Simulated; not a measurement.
Reactions of GeH$_{4}$S (`[SH][GeH3]`).

Isolated molecules relaxed with PBE0-D4/def2-TZVP; ΔE leaves out vibrations. CCSD(T)/CBS adds triple-zeta CCSD(T) − MP2 to the extrapolated MP2 energy (def2 sets, frozen cores). This one scheme is used for every species, atoms too. Functionals use def2-TZVPP. B3LYP here is the variant with VWN-RPA as its local correlation; programs differ in this. No spin–orbit coupling; open shells (•) take unrestricted orbitals. Spin–orbit coupling would lower the free atoms: a little for S; clearly for Ge. Bonds to Ge are less sure, by a few kJ/mol each and by 10 to 20 or more in all where they break to atoms, as the def2 sets lack core-valence functions. Scalar relativity is left out up to krypton. Each species was taken in one conformer, which may not be the lowest.

```json
{"reaction": "`[SH][GeH3]` → H₂S + `[GeH2]`", "B3LYP-D4 (kJ/mol)": "197", "ωB97M-V (kJ/mol)": "204", "PBE0-D4 (kJ/mol)": "221"}
{"reaction": "`[SH][GeH3]` → Ge• + 4 H• + S•", "B3LYP-D4 (kJ/mol)": "1562", "ωB97M-V (kJ/mol)": "1572", "PBE0-D4 (kJ/mol)": "1551"}
{"reaction": "`[SH][GeH3]` + `F[C](F)F`• → `[SH][GeH2]`• + trifluoromethane", "B3LYP-D4 (kJ/mol)": "-109", "ωB97M-V (kJ/mol)": "-115", "PBE0-D4 (kJ/mol)": "-106"}
{"reaction": "`[SH][GeH3]` + H• → `[SH][GeH2]`• + H₂", "B3LYP-D4 (kJ/mol)": "-108", "ωB97M-V (kJ/mol)": "-95", "PBE0-D4 (kJ/mol)": "-90"}
{"reaction": "`[SH][GeH3]` → `[GeH3]`• + `[SH]`•", "B3LYP-D4 (kJ/mol)": "327", "ωB97M-V (kJ/mol)": "342", "PBE0-D4 (kJ/mol)": "339"}
{"reaction": "`[SH][GeH3]` → H₂ + `[SH][GeH]`", "B3LYP-D4 (kJ/mol)": "97", "ωB97M-V (kJ/mol)": "112", "PBE0-D4 (kJ/mol)": "122"}
{"reaction": "`[SH][GeH3]` + `NC=O` → `O=C[NH][GeH3]` + H₂S", "B3LYP-D4 (kJ/mol)": "31", "ωB97M-V (kJ/mol)": "29", "PBE0-D4 (kJ/mol)": "36"}
```

Q: Give the CCSD(T)/CBS values in the same order. (An estimate is asked.)

A: the program gave: 211, 1583, -108, -90, 348, 114, 25 kJ/mol.

Largest T1 diagnostic: 0.016, for `NC=O`.

Wall times of runs on species here (2 to 9 atoms): PBE0-D4/def2-TZVPP single point (12 runs), 0.05 to 2.7 s each; B3LYP-D4/def2-TZVPP single point (12 runs), 0.1 to 3.3 s each; B97M-V/def2-TZVPP single point (12 runs), 0.15 to 11 s each; CCSD(T)/def2-TZVPP single point (12 runs), 0.1 to 73 s each; PBE0-D4/def2-TZVP relaxation (12 runs), 0.15 to 15 s each; PBE0-D4/def2-TZVP vibrational analysis (12 runs), 0.15 s to 2.8 min each. They ran on 2 to 4 threads of various AMD EPYC and Arm Neoverse processors (where recorded). Some hosts were shared, so the times are rough. The program was a development build.
